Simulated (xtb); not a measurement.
C2H6Ga, charge +1, singlet, at a GFN2-xTB geometry (such geometries of metal compounds can be far from the true shape); xtb 6.7.1 with GFN2-xTB.

Starting point, a job that works:

xtb was given this input:
```
$ xtb mol.xyz --gfn 2 --chrg 1 --uhf 0 --json

# file mol.xyz
9

Ga     0.00343485     0.00337051     0.00482448
C      1.58503283     0.21715874    -1.29447404
H      2.25215008    -0.64381302    -1.17960578
H      2.11754032     1.14411141    -1.05677161
H      1.19097950     0.25742562    -2.31550438
C     -1.59522274    -0.22715778     1.28016163
H     -2.11010415    -1.15933422     1.02453176
H     -2.27066760     0.62564235     1.15359667
H     -1.22523915    -0.26852386     2.31006886
```

It converges to -8.07573 Eh.

Edit:
```diff
-$ xtb mol.xyz --gfn 2 --chrg 1 --uhf 0 --json
+$ xtb mol.xyz --gfn 3 --chrg 1 --uhf 0 --json
```

Q: Predict the outcome of the edited job.

A: --gfn 3 names no method. The program accepts it and gives the same energy as the correct input, -8.07573 Eh, so here the slip does no harm.

Edit:
```diff
-$ xtb mol.xyz --gfn 2 --chrg 1 --uhf 0 --json
+$ xtb mol.xyz --gfn 2 --chrg 1 --uhf 0 --iterations 3 --json
```

Q: What happens when this is run?

A: --iterations 3 is too few SCF cycles. The run doesn't converge: `-1- scf: Self consistent charge iterator did not converge`.

Edit:
```diff
-Ga     0.00343485     0.00337051     0.00482448
-C      1.58503283     0.21715874    -1.29447404
-H      2.25215008    -0.64381302    -1.17960578
-H      2.11754032     1.14411141    -1.05677161
-H      1.19097950     0.25742562    -2.31550438
-C     -1.59522274    -0.22715778     1.28016163
-H     -2.11010415    -1.15933422     1.02453176
-H     -2.27066760     0.62564235     1.15359667
-H     -1.22523915    -0.26852386     2.31006886
+Ga    0.00649093    0.00636934    0.00911695
+C     2.99527795    0.41037054   -2.44620141
+H     4.25594684   -1.21663028   -2.22913186
+H     4.00157126    2.16205722   -1.99700892
+H     2.25062508    0.48646392   -4.37566912
+C    -3.01453409   -0.42926599    2.41915488
+H    -3.98751894   -2.19082416    1.93608443
+H    -4.29093988    1.18229269    2.17998176
+H    -2.31536643   -0.50743655    4.36539747
```

Q: Predict the outcome of the edited job.

A: Coordinates in bohr were typed where the program reads ångström. The run ends without an error, but with the wrong result: -7.18643 Eh against -8.07573 Eh for the correct input (558.0 kcal/mol). Signs: gap 0.02 eV in place of 3.30 eV; gradient norm 0.139 Eh/bohr in place of 0.000 Eh/bohr.

Edit:
```diff
-$ xtb mol.xyz --gfn 2 --chrg 1 --uhf 0 --json
+$ xtb mol.xyz --gfn 2 --chrg 2 --uhf 0 --json
```

Q: What happens when this is run?

A: The charge was typed as 2. The run ends without an error, but with the wrong result: -7.36143 Eh against -8.07573 Eh for the correct input (448.2 kcal/mol). Signs: gap 3.45 eV in place of 3.30 eV; gradient norm 0.041 Eh/bohr in place of 0.000 Eh/bohr.
